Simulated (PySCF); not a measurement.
One of the candidates below gave these computed data.

All candidates are C9H16.

* 13C NMR: chemical shifts (computed TMS as zero) by class: 42.0 (1 C), 32.8 (2 C), 29.5 (1 C), 24.4 (2 C), 13.2 (1 C), 6.5 (2 C) ppm [GIAO B97-2/pcSseg-1]
* Valence photoelectron: vertical ionisation energy: 9.76 eV [ΔSCF CAM-B3LYP/def2-SVPD]
* UV, first state: lowest singlet excitation: 7.83 eV (158 nm, f = 0.001) [TDDFT CAM-B3LYP/def2-SVPD]
* 1H NMR: chemical shifts (computed TMS as zero) by class: 1.64 (2 H), 1.62 (1 H), 1.52 (2 H), 1.38 (2 H), 1.35 (2 H), 1.17 (1 H), 0.95 (1 H), 0.47 (2 H), 0.25 (1 H), 0.01 (2 H) ppm [GIAO B97-2/pcSseg-1]
* Dipole: 0.11 D [CAM-B3LYP/def2-SVPD]
* Polarisability: 100.7 au [CAM-B3LYP/def2-SVPD]
* UV, strongest line: among the 10 lowest singlet transitions: S10 at 8.65 eV (143 nm, f = 0.040) [TDDFT CAM-B3LYP/def2-SVPD]
* Triplet: lowest triplet excitation (Tamm–Dancoff): 7.69 eV [TDA CAM-B3LYP/def2-SVPD]
* Rotational structure: rotational constants A, B, C: 2.952, 1.139, 0.979 GHz [PBE0-D3(BJ)/def2-SVP]

Electronic properties: PySCF, gas phase, density fitting. Levels stand in brackets. Geometry: PBE0-D3(BJ)/def2-SVP, one conformer, isolated molecule. NMR classes are plain means over equivalent atoms (diastereotopic ones count apart unless rotation or inversion swaps them), as if these changed places fast.

Question: Which candidate is it?
A. `C1CCC(C2CC2)CC1`
B. `C[C@@H]1CC[C@H]2CCC[C@H]21`
C. `C1C[C@H]2CCC[C@@H](C1)C2`

Answer: A. It is `C1CCC(C2CC2)CC1`. Numbering: `[CH2:1]1[CH2:2][CH2:3][CH:4]([CH:5]2[CH2:6][CH2:7]2)[CH2:8][CH2:9]1`. Its formula, C9H16, gives 2 degrees of unsaturation: 2 rings and 0 π bonds in the structure found. 9 carbons fall into 6 classes; from least to most shielded: sp3 CH carbon [C4] (42.0 ppm), ring CH2 carbon [C3/C8] (32.8 ppm, 2 C), ring CH2 carbon [C1] (29.5 ppm), ring CH2 carbon [C2/C9] (24.4 ppm, 2 C), three-membered-ring carbon [C5] (13.2 ppm), three-membered-ring carbon [C6/C7] (6.5 ppm, 2 C). Hydrogen classes from least to most shielded: 2 H on 2 ring CH2 carbons, C3/C8 (1.64 ppm), 1 H on a ring CH2 carbon, C1 (1.62 ppm), 2 H on 2 ring CH2 carbons, C2/C9 (1.52 ppm), 2 H on 2 ring CH2 carbons, C2/C9 (1.38 ppm), 2 H on 2 ring CH2 carbons, C3/C8 (1.35 ppm), 1 H on a ring CH2 carbon, C1 (1.17 ppm), 1 H on a three-membered-ring carbon, C5 (0.95 ppm), 2 H on 2 three-membered-ring carbons, C6/C7 (0.47 ppm), 1 H on an sp3 CH carbon, C4 (0.25 ppm), 2 H on 2 three-membered-ring carbons, C6/C7 (0.01 ppm). The first electron is taken from the HOMO, whose largest Löwdin shares are 0.22 on a three-membered-ring carbon, 0.14 on each of 2 atoms of one kind (three-membered-ring carbon) and 0.11 on the sp3 CH carbon. The optimised geometry has point group Cs and is an asymmetric top.

The others, at the same levels:
- `C1C[C@H]2CCC[C@@H](C1)C2` fails: its computed vertical ionisation energy is 9.91 eV (against 9.76 eV), static isotropic polarisability is 98.1 au (against 100.7 au) and rotational constant A is 2.233 GHz (against 2.952 GHz).
- `C[C@@H]1CC[C@H]2CCC[C@H]21` fails: its computed lowest singlet excitation is 8.41 eV (147 nm, f = 0.006) (against 7.83 eV), vertical ionisation energy is 10.39 eV (against 9.76 eV) and lowest triplet excitation (Tamm–Dancoff) is 8.11 eV (against 7.69 eV).

Wall-clock times with 25 atoms in the input: B97-2/pcSseg-1 NMR shielding, 46 s; PBE0-D3(BJ)/def2-SVP geometry optimisation (2 runs), 88 to 93 s each; TDDFT CAM-B3LYP/def2-SVPD (3 runs), 8.5 to 14 min each. They ran on one thread (processor not recorded). Each time covers all that its run computed.
